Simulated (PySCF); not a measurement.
C2H6BN, SMILES `BCN=C`, neutral singlet in the gas phase. 

Cartesian coordinates (Å):
```xyz
10

B      1.6458    -0.1600     0.3157
C      0.3416    -0.0066    -0.5194
N     -0.8319    -0.6605     0.0189
C     -1.8296     0.0460     0.3222
H      2.6131     0.4389    -0.0423
H      1.7051    -0.8719     1.2666
H      0.1687     1.0517    -0.7845
H      0.6032    -0.4961    -1.4745
H     -1.8641     1.1350     0.1801
H     -2.7118    -0.4274     0.7476
```
Charge 0, multiplicity 1.

All levels are single points at this geometry (B3LYP-D3(BJ)/def2-TZVP); Pople sets use spherical d functions. Orbital energies aren't observables, and empty levels follow the basis.

PBE/6-31G* in PySCF gives dipole (D) = 1.46.

Task: Estimate the dipole (D) from each of these levels: B3LYP-D3(BJ)/def2-TZVP in PySCF; B3LYP/3-21G in PySCF; B3LYP/6-311+G** in PySCF; B3LYP/6-31G* in PySCF; BP86/6-31G* in PySCF.

Result: 
```json
[
 {"level": "B3LYP-D3(BJ)/def2-TZVP in PySCF", "dipole (D)": "1.59"},
 {"level": "B3LYP/3-21G in PySCF", "dipole (D)": "1.59"},
 {"level": "B3LYP/6-311+G** in PySCF", "dipole (D)": "1.67"},
 {"level": "B3LYP/6-31G* in PySCF", "dipole (D)": "1.50"},
 {"level": "BP86/6-31G* in PySCF", "dipole (D)": "1.46"}
]
```
